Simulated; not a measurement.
CH₄BClS, SMILES `CSBCl`. Charge 0, multiplicity 1.

```xyz
8

C     1.242    0.395    0.067
S     0.231   -1.091   -0.144
B    -1.420   -0.468   -0.079
Cl   -2.754   -1.587   -0.244
H     0.604    1.270    0.177
H     1.862    0.277    0.954
H     1.882    0.514   -0.806
H    -1.646    0.691    0.075
```

Task: What are the harmonic wavenumbers in cm⁻¹ at PBE0-D4/def2-TZVP (finite differences of forces, unscaled)? (Estimate.)

Result: The calculation gave: 63, 165, 191, 306, 723, 769, 772, 899, 979, 985, 1089, 1349, 1462, 1476, 2654, 3073, 3164, 3178.

Task: Is this a minimum?

Result: Yes, all 18 modes are real.

Task: Give the ideal-gas thermochemistry at 298.15 K and 1 bar (rigid rotor, harmonic oscillator; point group Cs, symmetry number 1).

Result: Zero-point energy 139.4 kJ/mol; H(298) − E = 156.8 kJ/mol; entropy 322.9 J/(mol·K), of which translation 165.6, rotation 108.6, vibration 48.7; G(298) − E = 60.5 kJ/mol. Modes under 100 cm⁻¹ are hindered rotations or soft bends, so the harmonic entropy is rough.

Task: Rotational constants (cm⁻¹)?

Result: 0.696, 0.06247, 0.05795.

Wall-clock times of runs on this molecule (8 atoms): PBE0-D4/def2-TZVP relaxation, 47 s; PBE0-D4/def2-TZVP vibrational analysis, 2 min. They ran on 2 threads (processor not recorded). The program was a development build.
